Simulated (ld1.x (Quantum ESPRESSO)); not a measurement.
LDA (PZ) ultrasoft dataset for At, scalar-relativistic all-electron reference.

ld1.x (Quantum ESPRESSO) 7.5 input, shortened:

```
&input
   title='At', zed=85., rel=1, dft='PZ', iswitch=3,
   config='[Xe] 4f14 5d10 6s2 6p5'
 /
 &inputp
   pseudotype=3, tm=.true., lloc=-1, rcloc=1.06,
   nlcc=.true., rcore=0.95,
   which_augfun='PSQ', rmatch_augfun_nc=.true.
 /
6
6S  1  0   2.00   0.00  1.35  1.75  0.0
6S  1  0   0.00  -0.90  1.35  1.75  0.0
6P  2  1   5.00   0.00  1.60  2.15  0.0
6P  2  1   0.00  -0.05  1.60  2.15  0.0
5D  3  2  10.00   0.00  1.15  1.25  0.0
5D  3  2   0.00  -1.90  1.15  1.25  0.0
 &test
   configts(1)='5d10 6s2 6p5'
 /
```

All-electron outer shells of the reference configuration (LDA (PZ), scalar-relativistic, ld1.x):

```csv
shell,level (eV),outermost node (bohr),outermost maximum (bohr)
5s,-186.73,0.43,0.74
5p,-116.90,0.46,0.81
5d,-39.73,0.49,0.97
6s,-19.66,0.93,1.70
6p,-6.85,1.07,2.16
```

Question: Does the generator finish with these settings?

Answer: Yes, a potential is produced and its reference levels are reproduced.

Question: Estimate the cutoffs (Ry, on a coarse ladder) from which the occupation-weighted sum of valence levels, in a spherical-Bessel basis at the reference potential, stays within 10 and 1 mRy of its value at 400 Ry.

Answer: 80 Ry and 160 Ry.

Question: What does a ghost test show?

Answer: Ghost states, extra bound levels that the all-electron valence spectrum of the same l lacks: s at -604.4 eV, p at -307.0 eV. A true bound ghost makes a file unfit for plane-wave use.

Question: Is the overlap operator S = 1 + Σ q|β⟩⟨β| positive definite (Bessel basis up to 400 Ry)?

Answer: Yes: its lowest eigenvalue is 0.29 (p channel).

Question: Which valence shell sets the plane-wave cutoff?

Answer: 5d: its level needs 80 Ry to come within 1 mRy, against 25 Ry for 6s.

Question: Tests: 5d10 6s2 6p4; 5d10 6s2 6p3; 5d10 6s2 6p2; 5d9 6s2 6p6; 5d10 6s2 6p5.3; 5d9 6s2 6p5; 5d10 6s1 6p6. Which has the largest error in its energy relative to the reference configuration, and how large is it?

Answer: 5d10 6s2 6p2, with -68 meV (all-electron minus pseudo) on +57.61 eV.

The run behind this took 2.5 s of wall time on one thread (processor not recorded).
